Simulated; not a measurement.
A set of 12 reactions (isomerisation), with CCSD(T)/CBS values in kJ/mol:

```tsv
reaction	ΔE
`CC(C)O[SiH3]` → `CO[SiH](C)C`	-68.4
`C=C(F)C=C(F)F` → `FC1=C[C@H](F)[C@H]1F`	36.7
`CC(C)[Si]N` → `CCC(=N)[SiH3]`	74.0
`[SiH3]C1[SiH2]N[SiH2]1` → `N[SiH]1C[SiH2][SiH2]1`	77.1
`CNB[SiH3]` → `CB[SiH2]N`	34.1
`O[SiH]1C=C1` → `C#C[SiH2]O`	-24.6
`C=CBC[SiH3]` → `CC1([SiH3])BC1`	97.0
`[CH3][InH][CH2]F` → `C[CH2][InH][F]`	-167.0
`C[Si](N)(O)Br` → `N[SiH](O)CBr`	179.0
`O[SiH]1NCS1` → `NC(=S)[SiH2]O`	112.0
`C=[C]1[O][Al]1[OH]` → `C#[C][Al]([OH])[OH]`	-176.7
`C[SiH]1CO[SiH2]1` → `CC[Si]O[SiH3]`	-79.2
```

Program: an electronic-structure code. Geometries: PBE0-D4/def2-TZVP. ΔE: electronic, gas phase. CCSD(T)/CBS adds triple-zeta CCSD(T) − MP2 to the extrapolated MP2 energy (def2 sets, frozen cores). DFT in def2-TZVPP. B3LYP here is the variant with VWN-RPA as its local correlation; programs differ in this. Elements past krypton have def2 core potentials. For Br, In outer-core shells are correlated without core-valence functions, which leaves a few kJ/mol of doubt a bond. Scalar relativity is left out up to krypton. One conformer a species, not always the lowest.

(1) Give the mean, mean absolute and largest difference (level minus CCSD(T)/CBS, kJ/mol) for: r2SCAN-D4, PBE0-D4, B3LYP-D4, ωB97M-V, B2PLYP, PBE, r2SCAN, B3LYP, HF/def2-TZVPP, MP2/def2-TZVPP, CCSD/def2-TZVPP, CCSD(T)/def2-TZVPP, HF/CBS(def2), MP2/CBS(def2). (Best estimate.)

The largest T1 diagnostic in the set is 0.017, for `NC(=S)[SiH2]O` (customary mark 0.02).

CCSD(T)/CBS is a level of theory with its own doubt, and the functionals carry their triple-zeta basis error, so these figures describe this set and don't rank the functionals.

## Answers

(1) The calculation gave: 
```
             level  mean  mean absolute  largest
         r2SCAN-D4   4.3           13.3     32.6
           PBE0-D4   5.4           13.1     37.2
          B3LYP-D4   1.1            8.4    -23.4
           ωB97M-V   3.2            5.8     15.1
            B2PLYP   0.1            5.5    -16.0
               PBE   4.6           18.2     50.3
            r2SCAN   4.3           13.4     32.6
             B3LYP   0.8            9.5    -25.2
     HF/def2-TZVPP  -3.3           15.7    -32.4
    MP2/def2-TZVPP   0.3            3.3     12.0
   CCSD/def2-TZVPP   0.1            3.8     10.5
CCSD(T)/def2-TZVPP   0.7            3.6     10.1
      HF/CBS(def2)  -3.4           15.8    -32.2
     MP2/CBS(def2)  -0.4            6.2     12.9
```

Wall times of runs on species here (8 to 15 atoms): PBE0-D4/def2-TZVPP single point (24 runs), 1.8 to 7 s each on 2 to 4 threads; B3LYP-D4/def2-TZVPP single point (24 runs), 2.7 to 11 s each on 2 to 4 threads; B97M-V/def2-TZVPP single point (14 runs), 5.5 to 15 s each on 2 to 4 threads; wB97M-V/def2-TZVPP single point (24 runs), 5.5 to 22 s each on 2 to 4 threads; PBE0-D4/def2-TZVP vibrational analysis (14 runs), 1.7 to 4.3 min each on 2 to 4 threads; CCSD(T)/def2-TZVPP single point (24 runs), 3.1 s to 17 min each on 2 to 4 threads, plus one NVIDIA H100 GPU for 2 of the runs. They ran on various AMD EPYC, Arm Neoverse and Intel Xeon processors (where recorded). Some hosts and some GPUs were shared, and the program was a development build.
